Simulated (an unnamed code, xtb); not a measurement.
PBE against B3LYP (VWN5) for C2H7Si (SMILES C[SiH]C), multiplicity 2. Each level is taken at its own relaxed geometries (xtb for GFN2-xTB; the unnamed code for the rest; where no basis is named, def2-TZVP; DFT functionals carry a dispersion term only where D3 is named).

The structure compared is the lowest at B3LYP (VWN5) among those that both levels reach and that pass the checks made (modes over 15 cm⁻¹, clear bonding, no singlet with degenerate open orbitals and, where defined, T1 under 0.022 for singlets or 0.03 for open shells and <S²> within 0.1 of the pure value). Its geometry at PBE:

```xyz
10

C     -1.5630     0.2013     0.1427
Si     0.0055    -0.8423     0.2901
C      1.5717     0.1818     0.0269
H     -1.6289     0.6659    -0.8551
H     -2.4605    -0.4157     0.2893
H     -1.5757     1.0051     0.8927
H     -0.0380    -1.9805    -0.6938
H      1.5693     0.6461    -0.9732
H      2.4697    -0.4465     0.1070
H      1.6498     0.9850     0.7736
```
Charge 0, spin multiplicity 2.

```
quantity                                        GFN2-xTB    PBE  B3LYP (VWN5)
----------------------------------------------  --------  -----  ------------
C[CH][SiH3] (C1) above C[SiH]C (Cs) (kcal/mol)       3.4   20.1           ___
mean C–H bond (Å)                                  1.087  1.100           ___
mean C–Si bond (Å)                                 1.900  1.890           ___
mean Si–H bond (Å)                                 1.467  1.505           ___
highest mode (cm⁻¹)                                 3045   3060           ___
harmonic zero-point energy (kcal/mol)              50.46  49.11           ___
```

Estimate the withheld B3LYP (VWN5) values from the levels shown.


- C[CH][SiH3] (C1) above C[SiH]C (Cs) (kcal/mol), B3LYP (VWN5): 16.8
- mean C–H bond (Å), B3LYP (VWN5): 1.093
- mean C–Si bond (Å), B3LYP (VWN5): 1.887
- mean Si–H bond (Å), B3LYP (VWN5): 1.493
- highest mode (cm⁻¹), B3LYP (VWN5): 3104
- harmonic zero-point energy (kcal/mol), B3LYP (VWN5): 50.38

PBE − B3LYP (VWN5): C[CH][SiH3] (C1) above C[SiH]C (Cs) (kcal/mol) +3.3; mean C–H bond (Å) +0.007; mean C–Si bond (Å) +0.003; mean Si–H bond (Å) +0.013; highest mode (cm⁻¹) -44; harmonic zero-point energy (kcal/mol) -1.27.

Energy differences are electronic, without zero-point terms. The ab initio and DFT runs are unrestricted. Only some starts were tried; other isomers or loose complexes may lie lower. Modes are matched by rank, not by symmetry. 

B3LYP (VWN5) is itself an approximate functional, so these are differences between two approximations. Differences are taken before rounding.
Like structures have the same bonds, angles within 12° and torsions within 30°; open shells and d-metal species must also agree within 0.045 Å and 12 % in the top mode, and such a diatomic may not be both longer by over 0.015 Å and stiffer by over 3 % at one level, to screen out the grossest mismatches of electronic state.
GFN2-xTB: This xTB method has no spin polarisation; the multiplicity only sets the occupations.
Bonds are judged by distance (1.2 times the sum of covalent radii, 1.32 for bridging hydrogen, 1.5 where pieces are held stiffly; atoms across a flat four-ring of two O, N, S or halogen bridges, and doubly bridged s-block atoms, are not joined).
